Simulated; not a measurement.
Stretching the Ga1–H2 bond in FGaH4O (SMILES O.[F][GaH2]) (multiplicity 1 held, fragments rigid). Energies count from the point at 1.557 Å.
Geometry at that point (charge 0, multiplicity 1):
```xyz
7

Ga     0.355    -0.419    -0.046
H      0.628    -1.193     1.278
H      1.267    -0.187    -1.296
F     -1.414    -0.283    -0.433
O      0.038     1.628     0.612
H     -0.908     1.600     0.386
H      0.442     2.302     0.050
```

Restricted levels (R-, RO-) in cc, def2 and unpolarised 6-31G sets keep to the state of the molecule at rest. U- levels take the lowest unrestricted solution at each point, which mixes spins at long bonds. Active spaces are followed from a long bond inwards. Curves can end on different states.

Correlated levels freeze the cores. Filled d and f shells under p-block atoms count as core.

Programs: an electronic-structure code. Values without a source in brackets are computed.

Energies in kcal/mol.

```csv
R (Å),U-SCS-MP2/cc-pVDZ,R-CCSD/cc-pVDZ,U-CCSD/cc-pVDZ,U-CCSD(T)/cc-pVDZ,"FIC-NEVPT4(SD) on CASSCF(2,2)/cc-pVDZ","FIC-MRCISD+Q on CASSCF(2,2)/cc-pVDZ"
1.246,29.3,29.5,29.5,29.6,29.4,29.4
1.402,6.1,6.3,6.3,6.3,6.3,6.2
1.557,0.0,0.0,0.0,0.0,0.0,0.0
1.713,2.9,2.7,2.7,2.6,2.6,2.7
1.869,10.6,10.0,10.0,9.8,9.8,10.0
2.103,26.0,24.5,24.5,24.1,24.0,24.3
2.336,47.0,39.5,39.7,39.0,38.5,38.9
2.726,70.7,60.7,61.6,59.9,58.6,59.2
3.115,78.7,75.1,75.5,74.0,71.6,72.3
3.582,81.8,84.7,81.9,81.6,79.4,80.1
4.205,82.9,89.8,83.6,83.6,82.8,83.5
4.984,83.2,91.5,83.9,83.9,83.7,84.3
```

Doubts at one or more of the structures used: a spin-contaminated determinant (U-SCS-MP2/cc-pVDZ, U-CCSD/cc-pVDZ, U-CCSD(T)/cc-pVDZ); a restricted determinant that unrestricted orbitals would lower (R-CCSD/cc-pVDZ); other coupled-cluster roots lie near (R-CCSD/cc-pVDZ); T1 above 0.05 (R-CCSD/cc-pVDZ, U-CCSD/cc-pVDZ, U-CCSD(T)/cc-pVDZ).
